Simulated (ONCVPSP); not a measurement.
Scattering properties, ONCV potential for plutonium (Pu)

```json
{
  "Element": "plutonium (Pu)",
  "Generator": "ONCVPSP 4.0.1",
  "Type": "optimised norm-conserving Vanderbilt (ONCV)",
  "Functional": "PBE",
  "Relativity": "scalar-relativistic",
  "Frozen core": "[Xe] 4f14 5d10",
  "Valence charge": "16",
  "Reference configuration": "5f6 6s2 6p6 7s1 7p1",
  "Partial waves": "6s+7s: rc 2.20 bohr, ncon 3, nbas 7, qcut 5.7 1/bohr, 2 projectors; 6p+7p: rc 2.75 bohr, ncon 4, nbas 9, qcut 5.7 1/bohr, 3 projectors, debl 1.4 Ha; d scattering state at 0.16 Ha: rc 2.65 bohr, ncon 4, nbas 9, qcut 3.3 1/bohr, 2 projectors, debl 1.5 Ha; 5f: rc 1.65 bohr, ncon 4, nbas 8, qcut 11.3 1/bohr, 2 projectors, debl 1.5 Ha",
  "Local potential": "polynomial inside 1.35 bohr (lpopt 5, dvloc0 2 Ha)",
  "Core correction": "Teter function, fcfact 2.75, rcfact 1.55"
}
```

In the d channel the program set the typed energies aside and used 0.050, 1.550 Ha.

The phase is arctan(r·R′/R) of the radial function R(r), unwrapped; energies in Ha, scanned from -3 to 5 Ha. A pole is an energy at which the radial function vanishes at the test radius. The pseudo phase is shifted by a multiple of π to meet the all-electron one at the reference energy, and phase errors are pseudo minus all-electron; the curves can meet again beyond the range given. Levels narrower than the energy grid can be missing from the lists of poles. Where the grid stepped over a known ghost or core level, its pole and its step of π were put in at the level’s energy.

Task: For each channel, where are the poles, and over which energies does the pseudopotential scatter like the atom?

Result:

```csv
channel,radius (bohr),reference energy (Ha),"poles, all-electron","poles, pseudo",unbroken range about the reference energy with phases within 0.05 rad,phase error 1 Ha above the reference energy (rad)
s,2.23,-0.18,"-1.57, 4.12","-1.57, -1.08, 4.04",above -1.1,+0.001
p,2.80,-0.06,"-0.70, 2.67","-0.70, 2.67",below 4.4,+0.000
d,2.70,0.05,"0.71, 4.64","0.71, 4.19",below 4.3,-0.000
f,1.67,-0.13,0.69,0.69,the whole range,+0.000
```

Note: ghosts flagged at negative energy: s at -29.3 eV; GHOST(+) flagged for p at 142.9 eV. A true bound ghost makes a file unfit for plane-wave use.

Phases in the f channel:

| E (Ha) | all-electron | pseudo |
| --- | --- | --- |
| -2.98 | 1.236 | 1.236 |
| -2.76 | 1.215 | 1.215 |
| -2.54 | 1.191 | 1.191 |
| -2.32 | 1.162 | 1.162 |
| -2.10 | 1.125 | 1.125 |
| -1.88 | 1.077 | 1.077 |
| -1.66 | 1.012 | 1.012 |
| -1.44 | 0.920 | 0.920 |
| -1.22 | 0.779 | 0.779 |
| -1.00 | 0.546 | 0.547 |
| -0.78 | 0.152 | 0.152 |
| -0.56 | -0.395 | -0.395 |
| -0.34 | -0.865 | -0.865 |
| -0.12 | -1.155 | -1.155 |
| 0.10 | -1.329 | -1.329 |
| 0.32 | -1.443 | -1.443 |
| 0.54 | -1.525 | -1.525 |
| 0.76 | -1.589 | -1.589 |
| 0.98 | -1.643 | -1.643 |
| 1.20 | -1.691 | -1.691 |
| 1.42 | -1.738 | -1.738 |
| 1.64 | -1.786 | -1.786 |
| 1.86 | -1.837 | -1.837 |
| 2.08 | -1.895 | -1.895 |
| 2.30 | -1.966 | -1.966 |
| 2.52 | -2.054 | -2.054 |
| 2.74 | -2.173 | -2.172 |
| 2.96 | -2.339 | -2.338 |
| 3.18 | -2.578 | -2.576 |
| 3.40 | -2.909 | -2.905 |
| 3.62 | -3.298 | -3.292 |
| 3.84 | -3.650 | -3.644 |
| 4.06 | -3.910 | -3.905 |
| 4.28 | -4.090 | -4.085 |
| 4.50 | -4.215 | -4.210 |
| 4.72 | -4.304 | -4.301 |
| 4.94 | -4.372 | -4.368 |

The phases are scanned on a grid, which can step over a narrow ghost, so a range of agreement may be shorter than given.

Timing: the ONCVPSP run behind this needed 11 s of wall time on one thread (processor not recorded).
